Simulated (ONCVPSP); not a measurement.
## Plane-wave convergence, ONCV potential for Al (Z = 13)

Al (Z = 13), optimised norm-conserving Vanderbilt (ONCV), made with ONCVPSP 4.0.1 (PBE, scalar-relativistic). Core [He], reference 2s2 2p6 3s2 3p1. Waves: 2s+3s: rc 1.20 bohr, ncon 4, nbas 7, qcut 9.4 1/bohr, 2 projectors; 2p+3p: rc 1.25 bohr, ncon 3, nbas 8, qcut 14 1/bohr, 2 projectors. Local part: polynomial inside 1.05 bohr (lpopt 5, dvloc0 -1 Ha). Core correction: none.

Problem. For each optimised wave give the share of its norm inside rc, the residual kinetic energy above qcut (Ha) and the cutoffs (Ha) for errors of 10, 1, 0.1 and 0.01 mHa per electron.

Solution.

```json
{"wave": "2s", "norm inside rc": "0.962", "residual KE": "3.7e-07", "10 mHa": "20.4", "1 mHa": "27.4", "0.1 mHa": "33.5", "0.01 mHa": "38.3"}
{"wave": "3s", "norm inside rc": "0.051", "residual KE": "6.7e-07", "10 mHa": "13.5", "1 mHa": "19.8", "0.1 mHa": "25.1", "0.01 mHa": "29.6"}
{"wave": "2p", "norm inside rc": "0.959", "residual KE": "8.0e-09", "10 mHa": "51.9", "1 mHa": "63.1", "0.1 mHa": "72.6", "0.01 mHa": "80.4"}
{"wave": "3p", "norm inside rc": "0.028", "residual KE": "8.3e-10", "10 mHa": "37.0", "1 mHa": "52.3", "0.1 mHa": "64.6", "0.01 mHa": "74.4"}
```

The occupied waves need 63 Ha and 73 Ha for 1 and 0.1 mHa. 1 of 4 tests not solved or not reliable.

Time and hardware: the ONCVPSP run behind this took 2.1 s of wall time on one thread (processor not recorded).
